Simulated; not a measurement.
The numbers below are computed, except where a source is named.
Species: He+. Configuration: 1s0.5 2p0.5 (fractional occupations, a model configuration). Code: a radial shooting solver on a logarithmic mesh with Libxc functionals. Model: non-relativistic Kohn-Sham, Wu-Cohen GGA, spin-polarised, spherical densities, point nucleus; open shells are filled with parallel spins first.

Radial electron density D(r) = 4 pi r^2 rho(r):

```
   r/bohr * D(r) (the largest magnitude, 0.57, reaches the edge; | marks zero)
  0.02757 |*
  0.03035 |*
   0.0334 | *
  0.03677 | *
  0.04047 | *
  0.04455 |  *
  0.04904 |  *
  0.05398 |   *
  0.05942 |    *
  0.06541 |     *
  0.07258 |      *
  0.07989 |       *
  0.08794 |        *
   0.0968 |          *
   0.1066 |           *
   0.1173 |             *
   0.1291 |                *
   0.1421 |                  *
   0.1564 |                     *
   0.1722 |                        *
   0.1895 |                           *
   0.2086 |                               *
   0.2297 |                                  *
   0.2528 |                                      *
   0.2783 |                                         *
   0.3063 |                                            *
   0.3372 |                                                *
   0.3712 |                                                  *
   0.4086 |                                                    *
   0.4497 |                                                      *
    0.495 |                                                      *
   0.5493 |                                                     *
   0.6046 |                                                    *
   0.6656 |                                                 *
   0.7326 |                                              *
   0.8064 |                                          *
   0.8877 |                                      *
   0.9771 |                                 *
    1.076 |                             *
    1.184 |                         *
    1.303 |                      *
    1.435 |                    *
    1.579 |                  *
    1.738 |                 *
    1.913 |                 *
    2.106 |                *
    2.318 |                *
    2.552 |               *
    2.809 |              *
    3.092 |            *
    3.404 |          *
    3.747 |        *
    4.157 |      *
    4.576 |    *
    5.037 |  *
    5.545 | *
    6.104 |*
    6.719 |*
    7.396 *
    8.141 *
    8.961 *
    9.864 *
```

D(r) has 1 maximum, at r = 0.495 bohr.

The calculation behind this took 0.08 s of wall time on one thread (processor not recorded).
